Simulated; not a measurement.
Results of a calculation; reference values are marked as such.
Excited configurations of Bk I: one electron is placed in a higher orbital outside [Rn] 5f9 7s1. The ground configuration is [Rn] 5f9 7s2. Level of theory: Dirac Kohn-Sham, LDA (Slater exchange, Perdew-Wang correlation), spin-unpolarised, spherical densities, point nucleus; open shells are shared between the two j in proportion to 2j + 1 (a radial shooting solver on a logarithmic mesh with Libxc functionals). Excitation = E - E(ground); binding = E(ion) - E, where the ion is the core of charge +1; n* = 1/sqrt(2 binding) in atomic units, and the quantum defect is n - n*. Eigenvalue and <r> are those of j = l + 1/2.

| outer orbital | excitation (eV) | binding (eV) | n* | quantum defect | eigenvalue (eV) | <r> (bohr) |
|---|---|---|---|---|---|---|
| 6d | 3.048 | 3.754 | 1.904 | 4.096 | -0.902 | 4.157 |
| 6f | 5.876 | 0.926 | 3.833 | 2.167 | -0.433 | 16.96 |
| 7p | 3.254 | 3.547 | 1.958 | 5.042 | -1.569 | 6.142 |
| 7d | 5.351 | 1.450 | 3.063 | 3.937 | -0.708 | 12.08 |
| 7f | 6.154 | 0.648 | 4.583 | 2.417 | -0.371 | 28.55 |

The Delta-SCF ionisation energy is 6.802 eV (NIST Atomic Spectra Database: 6.198 eV, measured). Self-interaction in the functional shifts the binding energies and quantum defects, so they are the method's values and not measured ones. Spin polarisation and multiplet splitting are left out, so open shells lie too high by an amount that depends on their filling. Sharing an open shell by 2j + 1 raises it above the true ground level by a part of the spin-orbit splitting, which enters the differences from NIST.

Beside tabulated values, note that spin-unpolarised runs miss the spin-polarisation part of the exchange energy of open shells.

Time and hardware: 7 timed runs behind this took 0.25 to 0.3 s of wall time each (median 0.27 s), on one thread (processor not recorded).
